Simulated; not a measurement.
CH8OSSi, singlet: at a first-order saddle point.

Input (in.yaml):

```yaml
crystal:
  periodic: [false, false, false]
  atoms:
    - {symbol: Si, position_ang: [-0.106696, 0.916699, 0.903337]}
    - {symbol: O, position_ang: [0.016409, -0.181425, -0.543780]}
    - {symbol: C, position_ang: [-0.980999, -1.106263, -0.990020]}
    - {symbol: H, position_ang: [-1.580793, 1.075064, 0.609445]}
    - {symbol: H, position_ang: [0.379270, 2.311094, 0.801902]}
    - {symbol: H, position_ang: [-0.123477, 0.262011, 2.232814]}
    - {symbol: H, position_ang: [1.021930, -0.481910, -0.372434]}
    - {symbol: S, position_ang: [2.318122, 0.134294, 0.776944]}
    - {symbol: H, position_ang: [-1.953321, -0.643927, -0.829343]}
    - {symbol: H, position_ang: [-0.824542, -1.293262, -2.051217]}
    - {symbol: H, position_ang: [-0.911095, -2.035251, -0.422489]}
    - {symbol: H, position_ang: [2.745193, 1.042877, -0.115359]}
basis:
  gaussian: {orbitals: def2-TZVPP}
hamiltonian: {xc: pbe, dispersion: d4}
```

Run by:

```bash
dft run in.yaml --threads 4 --pin off --events-out ev --progress --plain --max-ram 9574MiB
```

What the program printed:

```
Functional definition: PBE
  name "PBE"
  cite "Perdew, Burke & Ernzerhof, Phys. Rev. Lett. 77, 3865 (1996) doi:10.1103/PhysRevLett.77.3865"
  parent pbe
  parameter kappa = 0.804
  parameter beta = 0.06672455060314922
  exchange = pbe_x(kappa = kappa, mu = beta*pi^2/3)
  correlation = pbe_c(beta = beta)
1375 factors; their error is unknown
mean field evaluation 1: about -21909.6313 eV, gradient 5.6e1 eV
mean field evaluation 2: about -21898.3541 eV, gradient 9.4e1 eV
mean field evaluation 4: about -21916.0730 eV, gradient 6.3e0 eV
mean field evaluation 8: about -21916.1533 eV, gradient 1.9e-1 eV
mean field evaluation 16: about -21916.1213 eV, gradient 1.7e-4 eV
mean field -21916.12133089 eV, -805.4026036295 hartree, gradient 5.3e-5 eV, S^2 0.000000; 0 other end points of the search recorded, 0 dependent functions left out
reference -21916.12137326 eV, -805.4026051865 hartree; 26, 26 occupied and 232, 232 virtual orbitals, 1375 factors
Total energy: -21916.36788637 eV, -805.4116643764 hartree
```

The run took about 4.1 s on 4 CPU threads of an Intel Xeon (shared host).
